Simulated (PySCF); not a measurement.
H3O3Si, charge +1, singlet, geometry from GFN2-xTB (a state made from the parent by changing its charge); PySCF with CAMB3LYP/cc-pVDZ.

PySCF was given this input:
```python
from pyscf import gto, scf, dft

mol = gto.Mole()
mol.atom = '''
    O    -1.12960250   -0.84357260   -0.60285444
    Si    0.01662464    0.01491771    0.00929402
    O    -0.20937217    1.55431557    0.17648627
    O     1.25731395   -0.85448987    0.36884230
    H    -2.00721277   -0.61189348   -0.92176481
    H     0.29419884    2.30139654    0.50774774
    H     2.13355472   -0.74837579    0.74410777
'''
mol.basis = 'cc-pvdz'
mol.charge = 1
mol.verbose = 4
mol.build()

mf = dft.RKS(mol)
mf.xc = 'camb3lyp'
mf.grids.level = 2
mf.kernel()
mf.analyze()
```

Output, abridged:

```
PySCF version 2.14.0

[INPUT] verbose = 4
[INPUT] num. atoms = 7
[INPUT] num. electrons = 40
[INPUT] charge = 1
[INPUT] spin (= nelec alpha-beta = 2S) = 0
[INPUT] symmetry False subgroup None
[INPUT] Mole.unit = angstrom
[INPUT] Symbol           X                Y                Z      unit          X                Y                Z       unit  Magmom
[INPUT]  1 O     -1.129602500000  -0.843572600000  -0.602854440000 AA   -2.134639354624  -1.594121180187  -1.139229784578 Bohr   0.0
[INPUT]  2 Si     0.016624640000   0.014917710000   0.009294020000 AA    0.031416016519   0.028190386306   0.017563152396 Bohr   0.0
[INPUT]  3 O     -0.209372170000   1.554315570000   0.176486270000 AA   -0.395656059406   2.937230738447   0.333510715046 Bohr   0.0
[INPUT]  4 O      1.257313950000  -0.854489870000   0.368842300000 AA    2.375979018095  -1.614751830515   0.697010930155 Bohr   0.0
[INPUT]  5 H     -2.007212770000  -0.611893480000  -0.921764810000 AA   -3.793082409030  -1.156311094607  -1.741883042162 Bohr   0.0
[INPUT]  6 H      0.294198840000   2.301396540000   0.507747740000 AA    0.555955233765   4.349009164622   0.959504168967 Bohr   0.0
[INPUT]  7 H      2.133554720000  -0.748375790000   0.744107770000 AA    4.031834092573  -1.414225281355   1.406159892461 Bohr   0.0

nuclear repulsion = 182.354368421949
number of shells = 29
number of NR pGTOs = 140
number of NR cGTOs = 75
basis = cc-pvdz
ecp = {}

******** <class 'pyscf.dft.rks.RKS'> ********
method = RKS
initial guess = minao
damping factor = 0
level_shift factor = 0
DIIS = <class 'pyscf.scf.diis.CDIIS'>
diis_start_cycle = 1
diis_space = 8
diis_damp = 0
SCF conv_tol = 1e-09
SCF conv_tol_grad = None
SCF max_cycles = 50
direct_scf = True
direct_scf_tol = 1e-13
XC library pyscf.dft.libxc version 7.1.2
    S. Lehtola, C. Steigemann, M. J. T. Oliveira, and M. A. L. Marques,  SoftwareX 7, 1–5 (2018)
XC functionals = camb3lyp
    T. Yanai, D. P. Tew, and N. C. Handy,  Chem. Phys. Lett. 393, 51 (2004)
radial grids:
    Treutler-Ahlrichs [JCP 102, 346 (1995); DOI:10.1063/1.469408] (M4) radial grids

becke partition: Becke, JCP 88, 2547 (1988); DOI:10.1063/1.454033
pruning grids: <function nwchem_prune>
grids dens level: 2
symmetrized grids: False
atomic radii adjust function: <function treutler_atomic_radii_adjust>
small_rho_cutoff = 0
Set gradient conv threshold to 3.16228e-05
Initial guess from minao.
tot grids = 61672
init E= -517.615668511206
  HOMO = -0.490890377090349  LUMO = -0.0915808426616467  gap/eV = 10.86577
cycle= 1 E= -516.539414610328  delta_E= 1.08  |g|= 0.991  |ddm|= 2.41
  HOMO = -0.528747661957041  LUMO = -0.192146825603501  gap/eV = 9.15938
cycle= 2 E= -516.476177874177  delta_E= 0.0632  |g|= 1.18  |ddm|=  1.2
  HOMO = -0.655024914391031  LUMO = -0.210114935522369  gap/eV = 12.10662
cycle= 3 E= -516.725844443578  delta_E= -0.25  |g|= 0.0455  |ddm|= 0.623
  HOMO = -0.646170266098477  LUMO = -0.20388419037028  gap/eV = 12.03522
cycle= 4 E= -516.726183288371  delta_E= -0.000339  |g|= 0.0187  |ddm|= 0.0333
  HOMO = -0.64783227877633  LUMO = -0.203266877649354  gap/eV = 12.09724
cycle= 5 E= -516.726231415729  delta_E= -4.81e-05  |g|= 0.00993  |ddm|= 0.0146
  HOMO = -0.646961605674031  LUMO = -0.203233881695656  gap/eV = 12.07445
cycle= 6 E= -516.726249496263  delta_E= -1.81e-05  |g|= 0.000612  |ddm|= 0.00548
  HOMO = -0.646997951193493  LUMO = -0.203254826371514  gap/eV = 12.07487
cycle= 7 E= -516.726249618674  delta_E= -1.22e-07  |g|= 0.000344  |ddm|= 0.000807
  HOMO = -0.647013474511948  LUMO = -0.203251505196289  gap/eV = 12.07538
cycle= 8 E= -516.726249639748  delta_E= -2.11e-08  |g|= 9.94e-05  |ddm|= 0.00023
  HOMO = -0.647007755859343  LUMO = -0.2032510577641  gap/eV = 12.07523
cycle= 9 E= -516.726249641982  delta_E= -2.23e-09  |g|= 1.05e-05  |ddm|= 7.56e-05
  HOMO = -0.647008975453771  LUMO = -0.203252597475136  gap/eV = 12.07523
cycle= 10 E= -516.726249642031  delta_E= -4.95e-11  |g|= 2.3e-06  |ddm|= 1.52e-05
  HOMO = -0.647008610007681  LUMO = -0.20325199715665  gap/eV = 12.07523
Extra cycle  E= -516.726249642034  delta_E= -2.96e-12  |g|= 1.27e-06  |ddm|= 3.71e-06
converged SCF energy = -516.726249642034
**** SCF Summaries ****
Total Energy =                        -516.726249642033963
Nuclear Repulsion Energy =             182.354368421948863
One-electron Energy =                -1066.246136060135541
Two-electron Energy =                  367.165517996152744
Two-electron Coulomb Energy =          414.825964498905762
DFT Exchange-Correlation Energy =      -47.660446502753004
HOMO-LUMO gap [eV] =                    12.075232491217095
**** MO energy ****
MO #1   energy= -66.5697468487068  occ= 2
MO #2   energy= -19.4792513320727  occ= 2
MO #3   energy= -19.474321126189   occ= 2
MO #4   energy= -19.4670806237423  occ= 2
MO #5   energy= -5.70830690483043  occ= 2
MO #6   energy= -4.06990198990377  occ= 2
MO #7   energy= -4.06768201822986  occ= 2
MO #8   energy= -4.06601854824132  occ= 2
MO #9   energy= -1.36851889240674  occ= 2
MO #10  energy= -1.33982199694828  occ= 2
MO #11  energy= -1.33088510316939  occ= 2
MO #12  energy= -0.938812614217756 occ= 2
MO #13  energy= -0.883152621091983 occ= 2
MO #14  energy= -0.844402773143057 occ= 2
MO #15  energy= -0.713471380693386 occ= 2
MO #16  energy= -0.712727427370245 occ= 2
MO #17  energy= -0.679944772801202 occ= 2
MO #18  energy= -0.658294151152051 occ= 2
MO #19  energy= -0.648727851762552 occ= 2
MO #20  energy= -0.647008610007681 occ= 2
MO #21  energy= -0.20325199715665  occ= 0
MO #22  energy= -0.16618695271788  occ= 0
MO #23  energy= -0.0840397878198638 occ= 0
MO #24  energy= -0.0766879214149632 occ= 0
MO #25  energy= -0.0538872037048241 occ= 0
MO #26  energy= -0.00637670385725952 occ= 0
MO #27  energy= 0.04237703193452   occ= 0
MO #28  energy= 0.120750106297641  occ= 0
 ** Mulliken pop on meta-lowdin orthogonal AOs  **
 ** Mulliken pop  **
 ** Mulliken atomic charges  **
charge of    0O =     -0.61856
charge of    1Si =      1.65266
charge of    2O =     -0.62914
charge of    3O =     -0.62084
charge of    4H =      0.40417
charge of    5H =      0.40492
charge of    6H =      0.40679

WARN: System has nonzero charge 1; the dipole moment is origin-dependent.
Location of origin: [0. 0. 0.]

Dipole moment(X, Y, Z, Debye):  1.23641,  2.34640,  0.89962
```
